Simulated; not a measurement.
Cu(AsMe3)(CN) (C₄H₉AsCuN). The state is a singlet with charge 0. Geometry r2SCAN-D4/def2-SVP, basis def2-TZVP.

| run | HOMO (eV) | LUMO (eV) |
| --- | --- | --- |
| A | -10.47 | 1.98 |
| B | -5.81 | -1.43 |
| C | -5.91 | -1.23 |
| D | -7.25 | -0.58 |
| E | -9.80 | 1.09 |
| F | -10.06 | 1.52 |

LC-ωPBE has ω = 0.4 bohr⁻¹.

Task: The runs used HF, LC-ωPBE, PBE, PBE0, r2SCAN, ωB97M-V. Estimate which is which.

Result: A HF (100 % exact exchange); B PBE (0 % exact exchange); C r2SCAN (0 % exact exchange); D PBE0 (25 % exact exchange); E ωB97M-V (range-separated); F LC-ωPBE (range-separated). Exact exchange lowers occupied and raises empty levels; among semilocal functionals meta-GGAs tend to open the gap a little, and such runs are hard to tell apart. The gap grows from 4.38 eV (PBE) to 12.45 eV (HF).

Run times: 6 timed runs behind this (inputs of 16 atoms) took 2.2 to 4.1 s of wall time each (median 3.5 s), on one NVIDIA H100 GPU, with 2 threads of AMD EPYC 7R13. The hosts and some GPUs were shared, so the times are rough. The program was a development build.
